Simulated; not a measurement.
Question: No19+, configuration [Hg] 5f3. Method: scalar-relativistic Kohn-Sham, SCAN, spin-polarised, spherical densities, finite nucleus; open shells are filled with parallel spins first (spin-orbit coupling, left out, can overturn this in heavy ions); meta-GGA in the generalised Kohn-Sham scheme; Fermi nuclear charge, rms radius 5.9 fm (estimated from 0.836 A^(1/3) + 0.57 fm); computed with a radial shooting solver on a logarithmic mesh with Libxc functionals. Some entries of the table are withheld. Estimate them.

orbital,occ.,eigenvalue (hartree),<r^2> (bohr^2),<r> (bohr)
1s down,1,-5531.508,0.0001927,0.01161
1s up,1,-5531.507,0.0001927,0.01161
2s up,1,-1091.994,0.002836,0.04868
2s down,1,-1091.992,0.002836,0.04868
2p up,3,-872.3059,0.002706,0.04691
2p down,3,-872.3038,0.002706,0.04691
3s up,1,-296.8475,0.01822,0.1260
3s down,1,-296.8226,0.01821,0.1260
3p up,3,-237.0764,0.02050,0.1328
3p down,3,-237.0469,0.02050,0.1328
3d up,5,-193.2085,0.01728,0.1216
3d down,5,-193.1812,0.01728,0.1216
4s up,1,-91.62804,0.08210,0.2698
4s down,1,-91.60914,0.08211,0.2698
4p up,3,-72.10385,0.09879,0.2950
4p down,3,-72.08659,0.09877,0.2950
4d up,5,-55.28783,0.1066,0.3046
4d down,5,-55.26516,0.1065,0.3046
4f up,7,-38.60921,0.09938,0.2930
4f down,7,-38.57250,0.09929,0.2929
5s up,1,-32.80198,0.3247,0.5396
5s down,1,-32.69936,0.3240,0.5389
5p up,3,-26.35013,0.4091,0.6049
5p down,3,-26.22436,0.4082,0.6041
5d up,5,-20.23775,0.5091,0.6725
5d down,5,-20.09315,0.5085,0.6719
6s up,1,(1),(2),1.001
6s down,1,(3),(4),1.004
5f up,3,-14.27944,0.6724,0.7688

Answer: 
(1) 6s up eigenvalue (hartree): -15.27171
(2) 6s up <r^2> (bohr^2): 1.109
(3) 6s down eigenvalue (hartree): -15.15668
(4) 6s down <r^2> (bohr^2): 1.116

Cost: the calculation behind this took 0.32 s on one thread (processor not recorded).
